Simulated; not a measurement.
Spin states of RhH3, started trigonal planar. Each multiplicity (1, 3) was relaxed separately, from its own PBE0/def2-TZVP with def2 ECPs geometry; that of the singlet:

```xyz
4

Rh    -0.0542     0.0196     0.7237
H      1.1665    -0.0197    -0.1551
H     -0.5430     0.9973    -0.3102
H     -0.5692    -0.9973    -0.2584
```

Charge 0. Energies are electronic, without zero-point terms. Runs at multiplicity 5 are not shown (unconverged, doubtful or too high), so this orders the listed states alone. The multiplicity alone is fixed; the spatial state is the one that the search reached.

### Question
Give the order of the spin states from CCSD(T)/def2-TZVP with def2 ECPs (unrestricted).

### Answer
Singlet < triplet. The singlet lies lowest; the triplet follows 33.5 kcal/mol above it.

```tsv
state	ΔE (kcal/mol)	<S²> of the reference	point group	bonding	Hessian
singlet	0.0	0.00	C3v	same bonds, pyramidal, angles summing to 251°	minimum
triplet	33.5	2.03	C2v	same bonds, planar, fan-shaped (all three H on one side of Rh)	minimum
```

- singlet: distances Rh1–H2 1.508 Å, Rh1–H3 1.508 Å, Rh1–H4 1.508 Å; angles at Rh1 84, 84, 84°.
- triplet: distances Rh1–H2 1.511 Å, Rh1–H3 1.597 Å, Rh1–H4 1.596 Å; angles at Rh1 66, 66, 131°.

Frozen orbitals beyond the core potentials: 0. Spin–orbit coupling is left out, which matters for heavy atoms.
